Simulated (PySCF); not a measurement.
How methods differ on the ionisation energy of Hs⁶⁶⁺

Hs⁶⁶⁺ [Kr] 4d6 (5D) → Hs⁶⁷⁺ [Kr] 4d5 (6S), as a difference of total energies. All numbers are calculated (PySCF 2.14, no relativity, point nucleus, in an even-tempered Gaussian basis (17 s from 11 bohr⁻², ratio 2.5; 11 p from 15 bohr⁻², ratio 2.5; 8 d from 15 bohr⁻², ratio 2.5; 4 f from 65 bohr⁻², ratio 2.7; 3 g from 97 bohr⁻², ratio 2.7)). Correlated levels: outer shells: [Ar] 3d10 frozen; virtual orbitals above 40 to 60 times the deepest correlated orbital energy dropped. The calculations carry no spin-orbit coupling.

| method | ionisation energy (eV) |
| --- | --- |
| UHF | 4699.1 |
| LDA | 4703.8 |
| PBE | 4703.8 |
| PBE0 | 4703.3 |
| r2SCAN | 4702.1 |
| M06-2X | 4704.0 |
| BHandHLYP | 4702.3 |
| MP2 (outer shells) | 4699.1 |
| SCS-MP2 (outer shells) | 4699.4 |

Spin-orbit coupling is strong in these open shells (close to jj coupling). The scalar numbers leave it out and a first-order estimate fails, so it can dominate the gap to the real levels.

All relativistic terms are absent from these numbers, so their closeness to the reference says little about the methods.

For comparison: 4700 ± 40 eV (theoretical estimate listed by NIST; NIST Atomic Spectra Database, ionization energies).
